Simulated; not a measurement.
nido-7,8,9,10-C4B7H11 (C4H11B7). Charge 0, multiplicity 1. Geometry PBE-D4/def2-SVP.

```xyz
22

C     1.529   -0.514   -0.024
C    -0.243    0.302    1.520
B    -0.669    0.724   -1.155
B    -0.205    1.557    0.333
B     1.054    0.950   -0.766
B    -1.070   -0.974   -0.706
C     1.110    0.607    0.928
B     0.507   -0.618   -1.397
C    -0.762   -1.030    0.980
B     0.399   -1.680    0.046
B    -1.526    0.368    0.365
H     2.600   -0.720   -0.143
H    -0.477    0.617    2.546
H    -1.200    1.315   -2.063
H    -0.325    2.712    0.652
H     1.859    1.691   -1.269
H    -1.946   -1.643   -1.197
H     1.862    1.144    1.521
H     0.937   -0.993   -2.460
H    -1.424   -1.627    1.621
H     0.630   -2.863   -0.035
H    -2.641    0.677    0.703
```

Estimate the orbital energies around the gap (eV) with HF/STO-3G, PBE-D4/def2-SVP, r2SCANh-D4/def2-TZVP, PBE0-D4/def2-SVP, r2SCAN0-D4/def2-TZVP.


```tsv
orbital	HF/STO-3G	PBE-D4/def2-SVP	r2SCANh-D4/def2-TZVP	PBE0-D4/def2-SVP	r2SCAN0-D4/def2-TZVP
HOMO−5	-11.70	-8.07	-8.86	-9.42	-9.57
HOMO−4	-11.22	-7.93	-8.70	-9.23	-9.38
HOMO−3	-11.10	-7.82	-8.60	-9.14	-9.30
HOMO−2	-10.97	-7.62	-8.39	-8.91	-9.09
HOMO−1	-10.03	-7.58	-8.25	-8.77	-8.87
HOMO	-8.44	-6.43	-7.01	-7.50	-7.59
LUMO	7.10	-0.72	-0.21	0.18	0.27
LUMO+1	7.57	-0.50	0.03	0.42	0.50
LUMO+2	10.49	-0.10	0.18	0.76	0.52
LUMO+3	10.79	0.84	1.39	1.83	1.84
LUMO+4	13.50	0.99	1.52	1.97	1.85
LUMO+5	13.60	1.33	1.61	2.24	2.00
```

Time and hardware: 5 timed runs behind this (inputs of 22 atoms) needed 0.6 to 23 s of wall time each (median 4.1 s), on 4 threads of Intel Xeon at 2.8 GHz. Among them: PBE-D4/def2-SVP single point, 3.1 s; PBE0-D4/def2-SVP single point, 4.1 s; r2SCAN0-D4/def2-TZVP single point, 15 s; r2SCANh-D4/def2-TZVP single point, 23 s. The times give a sense of scale, and aren't a controlled comparison. The hosts were shared with other jobs. The program was a development build.
